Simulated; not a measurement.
Values are calculated unless marked as measured or tabulated.
The moscovium ion Mc30+, configuration [Hg] 6p5 (not the ground configuration). Level of theory: scalar-relativistic Kohn-Sham, r2SCAN, spin-unpolarised, spherical densities, finite nucleus; meta-GGA in the generalised Kohn-Sham scheme; Fermi nuclear charge, rms radius 6.1 fm (estimated from 0.836 A^(1/3) + 0.57 fm) (a radial shooting solver on a logarithmic mesh with Libxc functionals).

Radial electron density D(r) = 4 pi r^2 rho(r):

| r (bohr) | D(r) (e/bohr) |
|---|---|
| 0.001319 | 102.2 |
| 0.001731 | 125.3 |
| 0.002272 | 148.6 |
| 0.003006 | 169.7 |
| 0.003946 | 183.0 |
| 0.005221 | 185.3 |
| 0.006853 | 175.7 |
| 0.009067 | 159.9 |
| 0.0119 | 152.8 |
| 0.01562 | 169.1 |
| 0.02067 | 209.5 |
| 0.02713 | 242.0 |
| 0.0359 | 232.1 |
| 0.04712 | 197.7 |
| 0.06185 | 203.3 |
| 0.08183 | 241.5 |
| 0.1074 | 214.4 |
| 0.1421 | 161.6 |
| 0.1865 | 183.3 |
| 0.2448 | 166.4 |
| 0.324 | 91.98 |
| 0.4252 | 68.77 |
| 0.5626 | 46.28 |
| 0.7385 | 25.01 |
| 0.9771 | 10.99 |
| 1.283 | 1.719 |
| 1.684 | 0.05676 |
| 2.228 | 0.0002187 |

D(r) has 4 maxima, at r = 0.00478, 0.0296, 0.0865, 0.205 bohr, and minima at 0.0115, 0.0527, 0.148 bohr, inside which lie 1.76, 10.43, 29.97 electrons.

The run behind this took 0.16 s on one thread (processor not recorded).
